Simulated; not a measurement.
All-electron atom: Ts48+ in [Xe] 4f13 6s2 (not the ground configuration).

Calculated with a radial shooting solver on a logarithmic mesh with Libxc functionals: scalar-relativistic Kohn-Sham, BLYP, spin-polarised, spherical densities, finite nucleus; open shells are filled with parallel spins first (spin-orbit coupling, left out, can overturn this in heavy ions); Fermi nuclear charge, rms radius 6.13 fm (estimated from 0.836 A^(1/3) + 0.57 fm).

Energy parts (eV):
| part | energy |
|---|---|
| total | -1402650.76 |
| kinetic | 1952950.27 |
| electron-nucleus | -3685555.58 |
| Hartree | 347941.57 |
| exchange-correlation | -17987.03 |

Orbitals (lengths in bohr, moments of r in powers of bohr; <r^-3> diverges for s and p1/2; r(max) is where P^2 peaks):
| orbital | occ. | eigenvalue (eV) | r(max) | <r^-3> | <r^4> |
|---|---|---|---|---|---|
| 1s up | 1 | -219223.5 | 0.004617 | - | 4.632e-08 |
| 1s down | 1 | -219223.5 | 0.004617 | - | 4.632e-08 |
| 2s up | 1 | -47213.75 | 0.03127 | - | 5.442e-06 |
| 2s down | 1 | -47213.70 | 0.03127 | - | 5.442e-06 |
| 2p up | 3 | -34760.91 | 0.02996 | 144600 | 7.355e-06 |
| 2p down | 3 | -34760.83 | 0.02996 | 144600 | 7.354e-06 |
| 3s up | 1 | -14185.47 | 0.09142 | - | 0.0001951 |
| 3s down | 1 | -14183.87 | 0.09142 | - | 0.0001950 |
| 3p up | 3 | -10877.35 | 0.1016 | 39030 | 0.0003133 |
| 3p down | 3 | -10875.35 | 0.1016 | 39050 | 0.0003132 |
| 3d up | 5 | -9067.453 | 0.08463 | 3187 | 0.0002561 |
| 3d down | 5 | -9065.829 | 0.08462 | 3188 | 0.0002560 |
| 4s up | 1 | -5420.194 | 0.2020 | - | 0.003476 |
| 4s down | 1 | -5417.475 | 0.2020 | - | 0.003478 |
| 4p up | 3 | -4331.484 | 0.2295 | 11970 | 0.005868 |
| 4p down | 3 | -4329.143 | 0.2295 | 11960 | 0.005872 |
| 4d up | 5 | -3636.658 | 0.2316 | 940.3 | 0.006890 |
| 4d down | 5 | -3634.388 | 0.2316 | 939.6 | 0.006898 |
| 4f up | 7 | -3034.723 | 0.1925 | 225.1 | 0.005630 |
| 4f down | 6 | -3031.986 | 0.1925 | 225.0 | 0.005641 |
| 5s up | 1 | -2648.569 | 0.3892 | - | 0.03907 |
| 5s down | 1 | -2647.603 | 0.3893 | - | 0.03912 |
| 5p up | 3 | -2233.084 | 0.4422 | 4360 | 0.06380 |
| 5p down | 3 | -2232.398 | 0.4424 | 4356 | 0.06387 |
| 5d up | 0 | -1939.026 | 0.4694 | 342.9 | 0.08329 |
| 5d down | 0 | -1938.421 | 0.4695 | 342.6 | 0.08339 |
| 6s up | 1 | -1571.456 | 0.6638 | - | 0.2732 |
| 6s down | 1 | -1571.106 | 0.6640 | - | 0.2735 |
| 6p up | 0 | -1374.444 | 0.7437 | 2057 | 0.4202 |
| 6p down | 0 | -1374.157 | 0.7439 | 2056 | 0.4205 |
| 7s up | 0 | -1048.634 | 1.027 | - | 1.356 |
| 7s down | 0 | -1048.464 | 1.027 | - | 1.357 |

The highest occupied level is 6s down at -1571.1 eV. The configuration is held as typed, so some empty levels lie below it. Spin moment in Bohr magnetons: 1. The electron density at the nucleus is 6.531e+07 e/bohr^3 (large components only). The density falls to 0.001 e/bohr^3 at r = 1.29 bohr. The spin density at the nucleus is 5.5 e/bohr^3 (1s 0.2, 2s -23.3, 3s -244.3, 4s 138.5, 5s 113.4, 6s 21.0). Summed over all electrons, <r^2> = 4.729 bohr^2, which gives a Langevin (diamagnetic) susceptibility term of -3.75 x 10^-6 cm^3/mol.

Cost: the calculation behind this took 0.27 s of wall time on one thread (processor not recorded).
